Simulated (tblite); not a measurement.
Species: C3H9Ge2NO.
Atom-mapped SMILES: `[GeH3:1][N:2]([GeH3:3])[C:4]1=[CH:5][CH2:6][O:7]1` (hydrogens: H8, H9, H10 on Ge1; H11, H12, H13 on Ge3; H14 on C5; H15, H16 on C6)

Computed with GFN2-xTB (tblite), gas phase: L-BFGS steps from a force-field or distance-geometry start until the largest atomic force falls under 0.01 eV/Å.

Step 28: E = -593.6091 eV
```
atom  x, y, z in Å  |  force x, y, z in eV/Å
Ge1    -1.1702    1.8367    0.3650    0.067  -0.058   0.011
N2     -0.7082    0.1690   -0.2714   -0.093  -0.010  -0.043
Ge3    -1.5635   -1.0459   -1.3299   -0.019  -0.021  -0.010
C4      0.5204   -0.1789    0.1688   -0.052  -0.005  -0.054
C5      1.4310   -1.1594    0.1147   -0.039   0.039   0.016
C6      2.2886   -0.2931    0.9977    0.056  -0.030   0.003
O7      1.2252    0.6920    0.9748    0.007  -0.056  -0.004
H8     -1.1890    1.7921    1.8537   -0.037   0.001   0.051
H9     -2.5380    2.0695   -0.1986   -0.014   0.005  -0.007
H10    -0.1868    2.8315   -0.1457    0.012   0.053  -0.042
H11    -1.7072   -2.3173   -0.5463   -0.014   0.004  -0.029
H12    -2.8896   -0.4567   -1.6884    0.046   0.023   0.034
H13    -0.7093   -1.2847   -2.5393   -0.024  -0.012  -0.003
H14     1.5151   -2.1218   -0.3434    0.048   0.058   0.056
H15     2.4737   -0.6400    2.0146    0.003  -0.010   0.038
H16     3.2000    0.1158    0.5623    0.056   0.019  -0.018
```

Step 29: E = -593.6102 eV
```
atom  x, y, z in Å  |  force x, y, z in eV/Å
Ge1    -1.1652    1.8332    0.3659   -0.013   0.015  -0.006
N2     -0.7097    0.1676   -0.2725   -0.063  -0.033  -0.042
Ge3    -1.5643   -1.0477   -1.3309   -0.014  -0.004  -0.014
C4      0.5192   -0.1792    0.1676   -0.031  -0.010  -0.036
C5      1.4303   -1.1587    0.1152   -0.017   0.018   0.009
C6      2.2889   -0.2933    0.9974    0.052   0.005   0.023
O7      1.2241    0.6912    0.9742    0.005  -0.030  -0.001
H8     -1.1899    1.7914    1.8545   -0.025  -0.004   0.055
H9     -2.5362    2.0725   -0.1961    0.023  -0.007   0.006
H10    -0.1863    2.8323   -0.1471    0.015   0.038  -0.034
H11    -1.7086   -2.3175   -0.5478   -0.013  -0.014  -0.018
H12    -2.8887   -0.4573   -1.6882    0.029   0.029   0.029
H13    -0.7109   -1.2854   -2.5403   -0.019  -0.014  -0.007
H14     1.5156   -2.1202   -0.3423    0.049   0.023   0.038
H15     2.4733   -0.6382    2.0162    0.001  -0.009   0.005
H16     3.2008    0.1183    0.5628    0.023  -0.003  -0.007
```

Step 30: E = -593.6109 eV
```
atom  x, y, z in Å  |  force x, y, z in eV/Å
Ge1    -1.1634    1.8319    0.3662   -0.040   0.049  -0.005
N2     -0.7115    0.1668   -0.2735   -0.019  -0.032  -0.022
Ge3    -1.5649   -1.0486   -1.3314   -0.009  -0.003  -0.017
C4      0.5180   -0.1793    0.1664   -0.007  -0.008  -0.012
C5      1.4296   -1.1580    0.1156    0.006   0.000   0.004
C6      2.2899   -0.2939    0.9974    0.019   0.023   0.020
O7      1.2240    0.6901    0.9741   -0.005  -0.001  -0.001
H8     -1.1914    1.7916    1.8558   -0.018  -0.006   0.038
H9     -2.5355    2.0723   -0.1960    0.036  -0.009   0.011
H10    -0.1865    2.8340   -0.1484    0.007   0.021  -0.025
H11    -1.7090   -2.3175   -0.5484   -0.015  -0.022  -0.013
H12    -2.8875   -0.4561   -1.6870    0.011   0.032   0.022
H13    -0.7114   -1.2857   -2.5405   -0.017  -0.016  -0.011
H14     1.5168   -2.1189   -0.3410    0.046  -0.006   0.020
H15     2.4732   -0.6385    2.0170    0.004  -0.004  -0.015
H16     3.2021    0.1187    0.5623    0.001  -0.016   0.005
```

**Question.** Estimate the geometry and energy of step 31. (The exact step hangs on the optimiser's Hessian estimate; all steps are aligned on step 30, rigid shifts and turns removed.)

**Answer.** E = -593.6112 eV, largest force 0.056 eV/Å
```
atom  x, y, z in Å  |  force x, y, z in eV/Å
Ge1    -1.1630    1.8319    0.3664   -0.031   0.047   0.004
N2     -0.7129    0.1658   -0.2745    0.014  -0.015   0.001
Ge3    -1.5656   -1.0493   -1.3322   -0.005  -0.007  -0.013
C4      0.5173   -0.1793    0.1656    0.007  -0.006   0.004
C5      1.4296   -1.1574    0.1162    0.019  -0.010   0.000
C6      2.2908   -0.2939    0.9977   -0.014   0.024   0.007
O7      1.2240    0.6896    0.9741   -0.014   0.017  -0.003
H8     -1.1927    1.7915    1.8572   -0.014  -0.006   0.018
H9     -2.5347    2.0725   -0.1955    0.026  -0.007   0.008
H10    -0.1865    2.8352   -0.1497    0.000   0.008  -0.017
H11    -1.7098   -2.3181   -0.5492   -0.015  -0.023  -0.013
H12    -2.8868   -0.4549   -1.6861   -0.001   0.033   0.016
H13    -0.7123   -1.2863   -2.5410   -0.015  -0.016  -0.014
H14     1.5186   -2.1180   -0.3396    0.042  -0.022   0.009
H15     2.4733   -0.6390    2.0173    0.008   0.000  -0.019
H16     3.2030    0.1186    0.5620   -0.008  -0.018   0.012
```

The energy changes by -0.0004 eV. The first-order estimate −F·Δx gives -0.0005 eV and the mean of the old and new forces, exact on a quadratic surface, -0.0004 eV. The step makes an angle of 44° with the force vector and moves no atom by more than 0.002 Å.

The cost below is that of the whole relaxation. Time: 0.69 s. Hardware: an Arm Neoverse N1 with one thread, shared host with 64 logical CPUs at a one-minute load of 60.
